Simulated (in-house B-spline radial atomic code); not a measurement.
Successive ionisation energies of actinium; each step leads to the configuration of the next row (after the last: bare). NIST's values go from ground level to ground level; the uncertainty of those that are theory runs from under 0.1 % in few-electron ions to several per cent in heavy many-electron ones. Computed with a B-spline radial code for spherical atoms: non-relativistic Hartree-Fock, average of the configuration, point nuclei.

This level leaves out relativity, spin-orbit splitting included, which matters for heavy ions.

```tsv
ion	configuration	ionisation energy (eV)	tabulated value (eV)	computed minus tabulated (eV)	highest orbital	largest mean radius (bohr)
Ac83+	[He] 2s2 2p2	24708.7	28610	-3901	2p	0.069052
Ac84+	[He] 2s2 2p1	25118.4	29160	-4042	2p	0.068818
Ac85+	[He] 2s2	25627.3	29850	-4223	2s	0.068585
Ac86+	[He] 2s1	25985.9	30293.1	-4307	2s	0.06837
Ac87+	1s2	106260.1	119945.7	-13686	1s	0.016925
Ac88+	1s1	107770.7	122063.1	-14292	1s	0.016854
```

(1) Where is the largest jump?

Results:

(1) From Ac86+ to Ac87+, by a factor of 4.09 (25986 to 106260 eV); the highest orbital goes from 2s to 1s.

Timing: 6 timed runs behind this needed 0.01 to 0.04 s of wall time each (median 0.02 s), on one thread (processor not recorded).
